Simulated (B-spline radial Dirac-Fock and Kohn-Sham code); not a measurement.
**Compton profile of Hs⁶⁸⁺**

System: Hs⁶⁸⁺ in the configuration 1s2 2s2 2p6 3s2 3p6 3d10 4s2 4p6 4d4 (predicted ground configuration).

Input of the calculation (task.json; shells as n, l, electrons):

```json
{"items": [{
  "Z": 108,
  "q": 68,
  "cfg": [[1, 0, 2], [2, 0, 2], [2, 1, 6], [3, 0, 2], [3, 1, 6], [3, 2, 10], [4, 0, 2], [4, 1, 6], [4, 2, 4]],
  "A": 269,
  "rrms": 5.9666,
  "do": ["scatter"],
  "s": [0.0, 0.05, 0.1, 0.15, 0.2, 0.25, 0.3, 0.35, 0.4, 0.45, 0.5, 0.6, 0.7, 0.8, 0.9, 1.0, 1.1, 1.2, 1.4, 1.6, 1.8, 2.0, 2.5, 3.0, 3.5, 4.0, 5.0, 6.0],
  "pz": [0, 0.1, 0.15, 0.21, 0.31, 0.45, 0.66, 0.97, 1.4, 2.1, 3.0, 4.4, 6.4, 9.4, 14.0, 20.0, 29.0, 42.0, 62.0, 90.0, 130.0],
  "hv_scatter": [1000, 2000, 5000, 8047.8, 10000, 100000, 500000, 1000000]
}]}
```

Run with: `python xray_run.py task.json out`

Method: the impulse approximation on Dirac-Fock densities. Computed with a radial atomic solver. pz is in atomic units of momentum; subshell profiles are per electron, for a selection of subshells; open shells are spread over both j values by their weights.

| pz | J total | J 3s1/2 | J 4s1/2 | J 4p1/2 | J 4d5/2 |
| --- | --- | --- | --- | --- | --- |
| 0 | 1.210 | 0.0446 | 0.0773 | 0.0488 | 0.0402 |
| 0.66 | 1.207 | 0.0444 | 0.0761 | 0.0488 | 0.0402 |
| 0.97 | 1.204 | 0.0442 | 0.0748 | 0.0488 | 0.0402 |
| 1.4 | 1.197 | 0.0437 | 0.0722 | 0.0487 | 0.0402 |
| 2.1 | 1.181 | 0.0427 | 0.0663 | 0.0485 | 0.0402 |
| 3 | 1.150 | 0.0408 | 0.0565 | 0.0478 | 0.0402 |
| 4.4 | 1.080 | 0.0369 | 0.0399 | 0.0448 | 0.0397 |
| 6.4 | 0.9420 | 0.0300 | 0.0210 | 0.0361 | 0.0370 |
| 9.4 | 0.7186 | 0.0193 | 0.0107 | 0.0189 | 0.0264 |
| 14 | 0.4844 | 0.00794 | 0.00938 | 0.00548 | 0.00854 |
| 20 | 0.3133 | 0.00364 | 0.00326 | 0.00438 | 0.00272 |
| 29 | 0.1619 | 0.00327 | 0.00111 | 0.00164 | 0.00219 |
| 42 | 0.07088 | 0.00136 | 0.000641 | 0.000280 | 0.000645 |
| 62 | 0.02599 | 0.000174 | 7.46e-05 | 0.000227 | 7.05e-05 |
| 90 | 0.009741 | 0.000102 | 3.27e-05 | 9.42e-05 | 4.89e-06 |
| 130 | 0.003722 | 6.98e-05 | 2.32e-05 | 2.49e-05 | < 1e-6 |

J(0) = 1.210. The 4p3/2 subshell gives the largest part, 18 %.

Mean momentum ⟨p⟩ by subshell (a.u.): 1s1/2 159, 2s1/2 56.2, 2p1/2 71.7, 2p3/2 50.1, 3s1/2 27.1, 3p1/2 32.0, 3p3/2 25.8, 3d3/2 30.7, 3d5/2 29.1, 4s1/2 16.1, 4p1/2 18.1, 4p3/2 15.7, 4d3/2 17.8, 4d5/2 17.3.
